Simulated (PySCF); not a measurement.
In(H)2(Cl)(HOMe) (CH₆ClInO), SMILES CO.[Cl][InH2] (of its parts, which are bonded in the computed structure), neutral, multiplicity 1.

Geometry: PBE0-D3(BJ)/def2-SVP. The def2 effective core potentials stand for the cores of In; spin–orbit coupling is left out.

Method: IEF-PCM-ωB97X/def2-SVP in PySCF.

The values are the electrostatic part of the solvation free energy, E(continuum) − E(gas) at the gas-phase geometry, in a cavity of scaled van der Waals radii (PySCF's table); cavitation and dispersion terms are not included. A continuum can't describe solvent molecules that bind to the metal. In vacuum the orbital gap is 11.36 eV. The dipole moment in vacuum is 3.85 D.

```csv
solvent,ε,ΔG(elec) (kcal/mol),dipole (D),gap (eV)
water,78.36,-7.3,4.59,11.81
n-hexane,1.88,-2.7,4.14,11.54
tetrahydrofuran,7.43,-6.0,4.46,11.74
```
